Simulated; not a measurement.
The numbers below are computed, except where a source is named.
Polarisability of the einsteinium ion Es3+, [Rn] 5f10, at imaginary frequency. Level of theory: scalar-relativistic Kohn-Sham, LB94 model potential, spin-unpolarised, spherical densities, finite nucleus; Fermi nuclear charge, rms radius 5.85 fm (estimated from 0.836 A^(1/3) + 0.57 fm) (a radial shooting solver on a logarithmic mesh with Libxc functionals). Response by self-consistent Sternheimer equations with the Hartree and adiabatic LDA kernel, the relativistic mass of each level held fixed and spin-orbit coupling left out.

| w (hartree) | alpha1(iw) (bohr^3) |
|---|---|
| 0.00266 | 7.079 |
| 0.0143 | 7.077 |
| 0.0360 | 7.067 |
| 0.0697 | 7.035 |
| 0.118 | 6.957 |
| 0.186 | 6.797 |
| 0.280 | 6.509 |
| 0.413 | 6.056 |
| 0.605 | 5.409 |
| 0.892 | 4.540 |
| 1.35 | 3.456 |
| 2.12 | 2.283 |
| 3.59 | 1.239 |
| 6.94 | 0.4947 |
| 17.5 | 0.1132 |

Static values: alpha1 = 7.079 bohr^3 (1.049 angstrom^3; uncoupled 15.46). C6 = 50.15, triple-dipole C9 = 240.9 atomic units. One-pole (London) frequency 4 C6 / (3 alpha1^2) = 1.335 hartree, against 1.548 for minus the highest occupied eigenvalue.

The calculation behind this took 1.8 s of wall time on one thread (processor not recorded).
